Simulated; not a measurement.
**B7N7H20 nanodot (charge 0, multiplicity 1)**

These are PBE0-D3(BJ)/def2-SVP // PBE-D3(BJ)/def2-SVP values and carry that method's errors.

The HOMO is -6.19 eV and the dipole moment is 13.53 D. The LUMO is -0.23 eV. The HOMO–LUMO gap is 5.96 eV and the vertical ionisation energy (Delta-SCF) comes out as 7.94 eV. The total energy is -15474.24 eV. The cost comes out as around 6 core-minutes (rough).

Bond lengths (Å): N1–B2 1.553, N1–B3 1.553, N1–B7 1.640, N1–H15 1.028, B2–N4 1.553, B2–N11 1.649, B2–H16 1.224, B3–N5 1.553, B3–N12 1.649, B3–H17 1.224, N4–B6 1.553, N4–B9 1.640, N4–H18 1.028, N5–B6 1.553, N5–B10 1.640, N5–H19 1.028, B6–N14 1.650, B6–H20 1.224, B7–N8 1.572, B7–H21 1.232, B7–H22 1.232, N8–B9 1.572, N8–B10 1.572, N8–H23 1.028, B9–H24 1.232, B9–H25 1.232, B10–H26 1.232, B10–H27 1.232, N11–B13 1.569, N11–H28 1.030, N11–H29 1.030, N12–B13 1.569, N12–H30 1.030, N12–H31 1.030, B13–N14 1.569, B13–H32 1.231, N14–H33 1.030, N14–H34 1.030. Bond angles (°): B2–N1–B3 113.6, B2–N1–B7 109.5, B2–N1–H15 111.0, B3–N1–B7 109.5, B3–N1–H15 111.0, B7–N1–H15 101.6, N1–B2–N4 107.2, N1–B2–N11 107.5, N1–B2–H16 114.2, N4–B2–N11 107.5, N4–B2–H16 114.2, N11–B2–H16 105.9, N1–B3–N5 107.2, N1–B3–N12 107.5, N1–B3–H17 114.2, N5–B3–N12 107.5, N5–B3–H17 114.2, N12–B3–H17 105.9, B2–N4–B6 113.6, B2–N4–B9 109.5, B2–N4–H18 111.0, B6–N4–B9 109.5, B6–N4–H18 111.0, B9–N4–H18 101.6, B3–N5–B6 113.6, B3–N5–B10 109.5, B3–N5–H19 111.0, B6–N5–B10 109.5, B6–N5–H19 111.0, B10–N5–H19 101.6, N4–B6–N5 107.2, N4–B6–N14 107.5, N4–B6–H20 114.2, N5–B6–N14 107.5, N5–B6–H20 114.2, N14–B6–H20 105.9, N1–B7–N8 104.6, N1–B7–H21 107.3, N1–B7–H22 107.3, N8–B7–H21 112.1, N8–B7–H22 112.1, H21–B7–H22 112.8, B7–N8–B9 112.1, B7–N8–B10 112.1, B7–N8–H23 106.7, B9–N8–B10 112.1, B9–N8–H23 106.7, B10–N8–H23 106.7, N4–B9–N8 104.6, N4–B9–H24 107.3, N4–B9–H25 107.3, N8–B9–H24 112.1, N8–B9–H25 112.1, H24–B9–H25 112.8, N5–B10–N8 104.6, N5–B10–H26 107.3, N5–B10–H27 107.3, N8–B10–H26 112.1, N8–B10–H27 112.1, H26–B10–H27 112.8, B2–N11–B13 114.6, B2–N11–H28 108.3, B2–N11–H29 108.3, B13–N11–H28 110.9, B13–N11–H29 110.9, H28–N11–H29 103.2, B3–N12–B13 114.6, B3–N12–H30 108.3, B3–N12–H31 108.3, B13–N12–H30 110.9, B13–N12–H31 110.9, H30–N12–H31 103.2, N11–B13–N12 106.1, N11–B13–N14 106.0, N11–B13–H32 112.7, N12–B13–N14 106.0, N12–B13–H32 112.7, N14–B13–H32 112.7, B6–N14–B13 114.6, B6–N14–H33 108.3, B6–N14–H34 108.3, B13–N14–H33 110.9, B13–N14–H34 110.9, H33–N14–H34 103.2.
Charge 0, spin multiplicity 1.
